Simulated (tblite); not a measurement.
Q: What does the GFN2-xTB structure of `CC1=C(F)[C]=C(N)C=C1` [radical] look like in three dimensions? (Doublet state.)

A: 
```xyz
16
C7H7FN angstrom
C     -2.5942   -0.3483    0.0290
C     -1.1085   -0.1659   -0.0145
C     -0.4335    0.7784    0.7425
C      0.9391    0.9213    0.6888
C      1.7159    0.1060   -0.1484
N      3.0762    0.2841   -0.2678
C      1.0206   -0.8219   -0.8879
C     -0.3259   -0.9812   -0.8467
F     -0.9460   -1.9165   -1.5992
H     -3.0699    0.5259    0.4663
H     -2.8519   -1.2221    0.6286
H     -2.9899   -0.5065   -0.9727
H     -1.0017    1.4223    1.3983
H      1.4391    1.6641    1.2939
H      3.5337    0.7601    0.4924
H      3.5895   -0.4907   -0.6549
```

Any rigid rotation of these coordinates is as good. Atoms count from 1 in this order. C5 (carbon bonded to 2 C and N) is planar (angles 122.7°, 121.6° and 115.7°, sum 359.9°, 0.02 Å off the plane of its three neighbours). N6 (nitrogen bonded to C and 2 H) is pyramidal (angles 116.4°, 115.9° and 115.0°, sum 347.3°, 0.23 Å off the plane of its three neighbours). The 9 heavy atoms lie in one plane (0.017 Å rms). C2 (carbon bonded to 3 C) is planar (angles 123.4°, 120.0° and 116.6°, sum 360.0°, 0.00 Å off the plane of its three neighbours).

Bonds between heavy atoms (Å): C1–C2 1.498, C2–C3 1.386, C3–C4 1.381, C4–C5 1.403, C5–N6 1.377, C5–C7 1.375, C7–C8 1.356, C8–F9 1.351, C2–C8 1.403.

Structure optimised with GFN2-xTB, isolated species. This method treats the open shell by occupation alone, without spin polarisation.

Its GFN2-xTB frequencies are all real (lowest 33 cm⁻¹).

These are computed values.

Wall-clock times with 16 atoms in the input: GFN2-xTB geometry optimisation, 0.22 s; GFN2-xTB harmonic vibrations run, 0.43 s. They ran on one thread of Arm Neoverse V2. This isn't a like-for-like benchmark. The hosts were shared with other jobs, which can slow a run.
